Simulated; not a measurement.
Process, species as SMILES: C=CCCC(C)C [5-methylhex-1-ene] -> C=CC[CH]C(C)C + H atom (the C-H bond at the site shown breaks; other sites are not compared here)
Each molecule is optimised on its own at B3LYP-D3(BJ)/def2-TZVP, one conformer each, not searched for the lowest. Frequencies are from the program.

Quantity: bond dissociation energy (enthalpy at 298 K, with B3LYP-D3(BJ) rigid-rotor harmonic-oscillator terms), in kcal/mol. Correlated levels leave the core frozen unless marked. Open shells are spin-unrestricted. Spin-orbit coupling is left out. Non-relativistic. CBS marks a two-point X^-3 extrapolation of the correlation energy; Hartree-Fock from the larger set. [CCSD(T)-MP2]/basis is that difference in the basis named.

```tsv
level	program	bond dissociation energy (kcal/mol)
HF/STO-3G	unnamed code	98.7
HF/cc-pVTZ	unnamed code	74.1
```

**Question.** Predict the RI-MP2/CBS(cc-pVTZ,cc-pVQZ)+[CCSD(T)-MP2]/cc-pVTZ result.

**Answer.** 100.1 kcal/mol
